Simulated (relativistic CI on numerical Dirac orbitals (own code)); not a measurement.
**Md XXXVI: computed level list**

These numbers are calculated, not measured: Dirac-Coulomb-Breit CI, separate exchange-only KLI orbitals for each configuration, model QED, unscaled Slater integrals (own radial code, finite nucleus).

Configuration list (outside the closed core [Kr] 4d10): 4f¹⁴5s²5p⁴, 4f¹⁴5s5p⁵, 4f¹⁴5s²5p³5d, 4f¹⁴5p⁶, 4f¹⁴5s5p⁴5d, 4f¹⁴5s²5p³5f, 4f¹⁴5s²5p³5g, 4f¹⁴5s5p⁴5f, 4f¹³5s²5p⁵, 4f¹⁴5p⁵5d, 4f¹⁴5s5p³5d², 4f¹⁴5s²5p²5d5f, 4f¹⁴5s²5p³6s, 4f¹⁴5s5p⁴5g, 4f¹⁴5s²5p³6p, 4f¹⁴5p⁵5f, 4f¹⁴5p⁵6s, 4f¹³5s²5p⁴5d, 4f¹⁴5s5p³5d6s, 4f¹⁴5s²5p²5f6s, 4f¹⁴5s5p⁴6s, 4f¹⁴5s²5p³6d, 4f¹⁴5s²5p²5d², 4f¹⁴5s²5p5d³, 4f¹⁴5s5p²5d³, 4f¹⁴5s²5p5d²5f, 4f¹⁴5s²5p5d²5g, 4f¹⁴5s5p²5d²5f, 4f¹⁴5p⁴5d², 4f¹⁴5p³5d³, 4f¹⁴5p³5d²5f, 4f¹⁴5p³5d²5g, 4f¹⁴5s²5p²6s², 4f¹⁴5s²5p5d6s², 4f¹⁴5s5p²5d6s², 4f¹⁴5s²5p5f6s², 4f¹⁴5s²5p5g6s², 4f¹⁴5s5p²5f6s². Double excitations out of closed p, d and f shells are left out; levels of such configurations are missing from the list, as are those of other unlisted configurations, and high levels can miss mixing partners. These lack a partner that the ground configuration has and come out too high: 4f¹³5s²5p⁴5d, 4f¹⁴5s²5p³6s, 4f¹⁴5s5p⁴5g, 4f¹⁴5s²5p³6p, 4f¹⁴5s5p⁴6s.

The lowest level is 4f¹⁴5s²5p⁴ ³P2, with 68 % of that term; Hund's rules for 4f¹⁴5s²5p⁴ give ³P with J = 2, in agreement.

```
No.  Configuration  Term  J  E (cm⁻¹)   %  Next component (%)  Landé g  Lifetime (s)
  1     4f¹⁴5s²5p⁴    ³P  2         0  68               31 ¹D    1.338              
  2     4f¹⁴5s²5p⁴    ¹S  0     55524  64               35 ³P               1.57e-01
  3     4f¹⁴5s²5p⁴    ³P  1   1028615  99                        1.498      4.31e-08
  4   4f¹⁴5s²5p³5d   ³D°  2   1054143  32              30 ³F°    1.046      5.08e-11
  5     4f¹⁴5s²5p⁴    ¹D  2   1054726  68               31 ³P    1.155      6.98e-08
  6   4f¹⁴5s²5p³5d   ³P°  0   1070494  62              26 ⁵D°               9.22e-05
  7   4f¹⁴5s²5p³5d   ³D°  1   1075903  32              28 ³P°    1.121      2.02e-11
  8   4f¹⁴5s²5p³5d   ³F°  3   1077768  28              20 ³G°    1.100      5.45e-10
  9   4f¹⁴5s²5p³5d   ³F°  4   1245260  50              25 ⁵D°    1.257      1.60e-05
 10   4f¹⁴5s²5p³5d   ³D°  2   1269602  33              29 ³P°    1.249      4.08e-12
 11   4f¹⁴5s²5p³5d   ³D°  3   1337409  42              20 ¹F°    1.203      1.17e-12
 12   4f¹⁴5s²5p³5d   ³D°  1   1357825  35              29 ³P°    1.052      1.96e-12
 13      4f¹⁴5s5p⁵   ³P°  2   1750426  92  3 4f¹⁴5s²5p³5d ³P°    1.485      1.30e-12
 14      4f¹⁴5s5p⁵   ¹P°  1   1828110  53              35 ³P°    1.176      7.01e-13
 15   4f¹⁴5s²5p³5d   ³F°  2   2055294  44              29 ⁵D°    1.039      8.11e-11
 16   4f¹⁴5s²5p³5d   ³D°  1   2055354  45              42 ⁵D°    1.001      7.41e-12
 17   4f¹⁴5s²5p³5d   ⁵D°  0   2059582  53              26 ¹S°               2.65e-11
 18   4f¹⁴5s²5p³5d   ³G°  3   2078159  32              30 ³F°    1.085      2.47e-11
 19   4f¹⁴5s²5p³5d   ³G°  4   2101997  50              36 ¹G°    1.054      1.57e-07
 20     4f¹⁴5s²5p⁴    ³P  0   2105290  64               35 ¹S               1.12e-08
 21   4f¹⁴5s²5p³5d   ³F°  2   2136909  65              23 ¹D°    0.821      4.92e-12
 22  4f¹⁴5s²5p²5d²    ³F  2   2137968  40               23 ⁵G    0.765      1.61e-11
 23   4f¹⁴5s²5p³5d   ³D°  3   2182713  43              22 ¹F°    1.201      3.20e-13
 24   4f¹⁴5s²5p³5d   ³P°  2   2188261  34              28 ³D°    1.262      2.97e-13
 25   4f¹⁴5s²5p³5d   ³S°  1   2194548  36              34 ³P°    1.508      2.63e-13
 26  4f¹⁴5s²5p²5d²    ³P  0   2195279  58               28 ⁵D               1.23e-11
 27   4f¹⁴5s²5p³5d   ³D°  3   2239001  53              23 ⁵D°    1.299      1.69e-11
 28   4f¹⁴5s²5p³5d   ⁵D°  4   2239426  53              21 ³G°    1.304      5.75e-08
 29   4f¹⁴5s²5p³5d   ³D°  1   2241904  45              34 ¹P°    0.875      2.96e-13
 30   4f¹⁴5s²5p³5d   ³F°  4   2273295  70              27 ¹G°    1.181      1.53e-07
```

Energies count from the lowest computed level; ° marks odd parity; lifetimes are radiative, by E1, M1, E2, M2, E3 decay to levels of this space only.

The mean weight of the leading LS term, summed over parents, in these 30 levels is 51 %, and that of the leading jj configuration (from the same eigenvectors) 97 %, so jj coupling describes them better and the LS labels are nominal.

At this charge energies of transitions that change n are usually good to better than 1 %, and those within a shell (Δn = 0) to a few per cent.

LS names give the leading component of a level, which can be under half, so a name can repeat, a term be missing and a line seem to break the LS rules.

Run time: the run behind this took 17 s (wall time) on one thread of Arm Neoverse V2. The host was shared with other jobs.
